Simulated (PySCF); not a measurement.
FGa, charge +1, doublet, at a GFN2-xTB geometry (such geometries of metal compounds can be far from the true shape) (a state made from the parent by changing its charge; the spin is typed, not shown lowest).

Here is a job for PySCF.
```python
from pyscf import gto, scf

mol = gto.M(
    atom='''
Ga   -0.000000   -0.000000   -0.418933
F     0.000000    0.000000    1.442992
''',
    basis='6-311g**',
    charge=1,
    spin=1,
    verbose=4,
)

mf = scf.UHF(mol)
mf.kernel()
```

What does this run give for the nuclear repulsion energy, HOMO energy, number of basis functions?


```
Item                            Value
-------------------------  ----------
nuclear repulsion energy   79.2945 Eh
HOMO energy                 -19.81 eV
number of basis functions          62
```

These values belong to the state on which the SCF converged, which isn't shown to be the lowest.
